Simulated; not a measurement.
A set of 12 reactions (hydrolysis), with CCSD(T)/CBS values in kJ/mol:

```csv
reaction,ΔE
`B[O][AlH][OH]` + H₂O → `[OH][AlH][OH]` + `BO`,1.8
`[Li][Br]` + H₂O → `[Li][OH]` + HBr,124.3
`OBCO` + H₂O → `OBO` + CH₃OH,-128.1
`FC(F)C(F)C(F)(F)F` + H₂O → `OC(F)F` + `FCC(F)(F)F`,-19.7
`CBC(F)Cl` + H₂O → `CBC(O)F` + HCl,18.8
`[CH3][Al]([F])[O][GeH3]` + H₂O → `[CH3][Al]([OH])[F]` + `[OH][GeH3]`,18.6
`C=C[Si](C)(O)F` + H₂O → `C[Si](O)(O)F` + `C=C`,-110.0
`FC[CH](Cl)[GeH3]` + H₂O → `OCF` + `Cl[CH2][GeH3]`,25.3
`CC[SiH](F)[SiH3]` + H₂O → `O[SiH](F)[SiH3]` + `CC`,-107.5
`N[SiH](Cl)N[SiH3]` + H₂O → `N[SiH](O)Cl` + `N[SiH3]`,-26.6
`[F][Hf]([F])([F])[c]1ccccc1` + H₂O → `[OH][Hf]([F])([F])[F]` + `c1ccccc1`,-165.7
`ClC(Br)Br` + H₂O → `OC(Cl)Br` + HBr,-10.7
```

Gas-phase electronic energies from the program, PBE0-D4/def2-TZVP geometries. CBS: MP2 limit from def2 TZ/QZ plus the TZ coupled-cluster correction, frozen cores. This one scheme is used for every species. DFT in def2-TZVPP. B3LYP here is the variant with VWN-RPA as its local correlation; programs differ in this. Elements past krypton have def2 core potentials. For Br, Ge, Hf, Li outer-core shells are correlated without core-valence functions, which leaves a few kJ/mol of doubt a bond. Scalar relativity is left out up to krypton. Each species was taken in one conformer, which may not be the lowest. Close contacts that the SMILES don't draw, and that count in the energies: Cl···B 2.39 Å in `CBC(F)Cl`.

Question: Give the mean, mean absolute and largest difference (level minus CCSD(T)/CBS, kJ/mol) for: PBE-D4, r2SCAN-D4, PBE0-D4, B3LYP-D4, ωB97X-V, ωB97M-V, B2PLYP, B3LYP, CCSD/def2-TZVPP, CCSD(T)/def2-TZVPP, SCS-MP2/def2-QZVPP, HF/CBS(def2), MP2/CBS(def2), CCSD/CBS(def2). (Estimate.)

Answer: the program gave:
| level | mean | mean absolute | largest |
| --- | --- | --- | --- |
| PBE-D4 | -3.1 | 6.8 | -12.6 |
| r2SCAN-D4 | -6.3 | 6.3 | -19.0 |
| PBE0-D4 | -2.6 | 4.3 | -13.2 |
| B3LYP-D4 | -6.5 | 6.5 | -12.9 |
| ωB97X-V | -6.7 | 6.7 | -14.8 |
| ωB97M-V | -5.5 | 5.5 | -12.7 |
| B2PLYP | -9.0 | 9.0 | -13.8 |
| B3LYP | -12.6 | 12.6 | -20.9 |
| CCSD/def2-TZVPP | -4.8 | 4.9 | -9.9 |
| CCSD(T)/def2-TZVPP | -3.0 | 3.4 | -7.1 |
| SCS-MP2/def2-QZVPP | -2.6 | 3.3 | -6.6 |
| HF/CBS(def2) | -15.2 | 20.8 | -27.3 |
| MP2/CBS(def2) | 2.1 | 2.7 | 10.8 |
| CCSD/CBS(def2) | -1.8 | 2.4 | -5.2 |

The largest T1 diagnostic in the set is 0.016, for `[OH][Hf]([F])([F])[F]` (customary mark 0.02).

CCSD(T)/CBS is a level of theory with its own doubt, and the functionals carry their triple-zeta basis error, so these figures describe this set and don't rank the functionals.

Wall times of runs on species here (2 to 15 atoms): PBE-D4/def2-TZVPP single point (36 runs), 0.25 to 4.8 s each on 2 to 4 threads, plus one NVIDIA H100 GPU for 3 of the runs; B97M-V/def2-TZVPP single point (29 runs), 0.55 to 21 s each on 2 to 4 threads, plus one NVIDIA H100 GPU for 2 of the runs; MP2/def2-QZVPP single point (22 runs), 3 to 41 s each on 2 to 4 threads, plus one NVIDIA H100 GPU for 4 of the runs; PBE0-D4/def2-TZVP vibrational analysis (28 runs), 0.8 s to 5 min each on 2 to 4 threads, plus one NVIDIA H100 GPU for 3 of the runs. They ran on various AMD EPYC, Arm Neoverse and Intel Xeon processors (where recorded). Some hosts and some GPUs were shared, and the program was a development build.
